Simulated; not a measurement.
`N=[C](O)[GeH3]` and `N=C(O)[SiH2][SeH]` differ in one atom or group.

PBE0-D4/def2-TZVP geometries, multiplicity 1. Each molecule was computed in one conformer, which needn't be the lowest.

Scalar relativity is left out up to krypton.

```
                                          property  `N=[C](O)[GeH3]`
              HOMO–LUMO gap (PBE0/def2-TZVPP) / eV              7.61
size of the dipole moment (ωB97M-V/def2-TZVPP) / D              1.10
  size of the dipole moment (B3LYP/def2-TZVPP) / D              1.00
                 HOMO energy (PBE/def2-TZVPP) / eV             -6.36
             HOMO–LUMO gap (B3LYP/def2-TZVPP) / eV              7.14
                 LUMO energy (PBE/def2-TZVPP) / eV             -1.17
```

**Question.** What does the change do to each property? (An estimate is asked.)

**Answer.** Computed: 
```
                                          property  `N=C(O)[SiH2][SeH]`  shift
              HOMO–LUMO gap (PBE0/def2-TZVPP) / eV                 6.34  -1.27
size of the dipole moment (ωB97M-V/def2-TZVPP) / D                 2.12   1.02
  size of the dipole moment (B3LYP/def2-TZVPP) / D                 2.07   1.07
                 HOMO energy (PBE/def2-TZVPP) / eV                -5.95   0.41
             HOMO–LUMO gap (B3LYP/def2-TZVPP) / eV                 5.90  -1.24
                 LUMO energy (PBE/def2-TZVPP) / eV                -1.70  -0.53
```

With PBE0 the HOMO rises by 0.66 eV and the LUMO falls by 0.61 eV, so the gap narrows by about 1.27 eV. PBE moves the HOMO by 0.41 eV and ωB97M-V by 0.79 eV. Dipoles are sizes alone; their direction can turn.

B3LYP here is the variant with VWN-RPA as its local correlation; programs differ in this.

Spin–orbit coupling is left out; it splits and shifts lone-pair levels of the heavy atoms by tenths of an eV.

Positive LUMOs are unbound, so they and the gaps depend on the basis.

Wall-clock times of runs on species here (9 to 10 atoms): PBE0-D4/def2-TZVPP single point (2 runs), 2.3 to 4.3 s each; wB97M-V/def2-TZVPP single point (2 runs), 8.5 to 16 s each; PBE0-D4/def2-TZVP relaxation (2 runs), 17 to 83 s each. They ran on 4 threads of Arm Neoverse V1. The hosts were shared, and the program was a development build.
